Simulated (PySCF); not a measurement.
Simulated Cl 2p region for chlorodimethylsilane (`C[SiH](Cl)C`), binding energy against the vacuum level.

Every computed line was given a Gaussian of 1.0 eV full width at half maximum and an area set by the number of equivalent atoms (split 2:1 within a doublet); the highest printed point is 100. Level of theory: delta-SCF UKS SCAN, pcX-2 on the ionised atom, pcseg-1 elsewhere, spin-free X2C (PySCF).

binding energy (eV), intensity and a bar:
```
    204.1          0 
    204.2          1 
    204.3          1 
    204.4          2 #
    204.5          4 #
    204.6          7 ##
    204.7         12 ###
    204.8         18 ######
    204.9         28 ########
    205.0         39 ############
    205.1         53 ################
    205.2         67 ####################
    205.3         80 ########################
    205.4         91 ###########################
    205.5         98 #############################
    205.6        100 ##############################
    205.7         96 #############################
    205.8         88 ##########################
    205.9         76 #######################
    206.0         62 ###################
    206.1         49 ###############
    206.2         37 ###########
    206.3         28 ########
    206.4         23 #######
    206.5         21 ######
    206.6         22 #######
    206.7         26 ########
    206.8         31 #########
    206.9         38 ###########
    207.0         43 #############
    207.1         48 ##############
    207.2         50 ###############
    207.3         49 ###############
    207.4         46 ##############
    207.5         41 ############
    207.6         35 ##########
    207.7         27 ########
    207.8         21 ######
    207.9         15 ####
    208.0         10 ###
    208.1          6 ##
    208.2          4 #
    208.3          2 #
    208.4          1 
    208.5          1 
    208.6          0 
    208.7          0
```

Problem. How many maxima does the curve show, and how many computed lines lie under it?

Solution. The curve has 2 maxima (at 205.6 and 207.2 eV). Under it lie 2 lines from 1 inequivalent chlorine site, drawn as a 2p3/2, 2p1/2 pair.

Problem. Decompose the envelope and assign each component. Numbering: `[CH3:1][SiH:2]([CH3:3])[Cl:4]`.

Solution. 
| position (eV) | relative area | line | atoms | environment |
| --- | --- | --- | --- | --- |
| 205.58 | 0.67 | Cl 2p3/2 | Cl4 | silicon-bound chlorine |
| 207.23 | 0.33 | Cl 2p1/2 | Cl4 | silicon-bound chlorine |

The curve has no shake-up lines and no vibrational structure. The 2p values aren't plain energy differences: one relaxed spin-free 2p hole is combined with a matrix within the shell (ground-state 2p orbital-energy differences and spin–orbit coupling). 2p3/2, the mean of its two sublevels, lies a third of the splitting below the shell's mean and 2p1/2 two thirds above it; the statistical areas are 2:1. 2p1/2 minus 2p3/2 (ligand field included): Cl 1.65 eV. Isolated species at its PBE0-D3(BJ)/def2-SVP geometry, gas phase.

The PySCF run behind this (11 atoms in its input) needed 34 s of wall time on one thread of Intel Xeon Platinum 8375C, with a peak memory of 0.51 GiB. The host was shared with other jobs, which can slow a run.
